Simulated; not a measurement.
Isolated molecules relaxed with PBE0-D4/def2-TZVP; ΔE leaves out vibrations. CBS: MP2 limit from def2 TZ/QZ plus the TZ coupled-cluster correction, frozen cores. Functionals use def2-TZVPP. B3LYP here is the variant with VWN-RPA as its local correlation; programs differ in this. Each species was taken in one conformer, which may not be the lowest.

Consider the redistribution: `[CH3][Al]([F])[SiH2]F` + `C[B-]1(F)OC(C(F)(F)F)=CC(C(F)(F)F)=[O+]1` → `[CH3][Al-]1([F])[O]C(C(F)(F)F)=CC(C(F)(F)F)=[O+]1` + `CB(F)[SiH2]F`.

```csv
species,B3LYP energy (Eh)
`[CH3][Al]([F])[SiH2]F`,-773.03976
`C[B-]1(F)OC(C(F)(F)F)=CC(C(F)(F)F)=[O+]1`,-1105.84449
`[CH3][Al-]1([F])[O]C(C(F)(F)F)=CC(C(F)(F)F)=[O+]1`,-1323.51179
`CB(F)[SiH2]F`,-555.41057
```

(1) Work out ΔE.

Largest T1 diagnostic among the species: 0.015.

## Answers

(1) ΔE = (-1323.51179) + (-555.41057) − (-773.03976) − (-1105.84449) = -0.03811 Eh = -100.1 kJ/mol. CCSD(T)/CBS gives -95.2 kJ/mol.

From PBE to PBE0 (25 % exact exchange), in def2-TZVPP and without D4, ΔE moves by −5.1 kJ/mol. In def2-TZVPP, CCSD(T) changes the Hartree–Fock value by +28.1 kJ/mol (the triples alone add +4.6 kJ/mol) and MP2 changes it by +26.9 kJ/mol.

Wall-clock times of runs on species here: CCSD(T)/def2-TZVPP single point (4 runs), 70 s to 1.9 min each. They ran on 4 to 11 threads of AMD EPYC 7R13 or Intel Xeon Platinum 8488C, plus one NVIDIA H100 GPU for 2 of the runs. Shared hosts; development build.
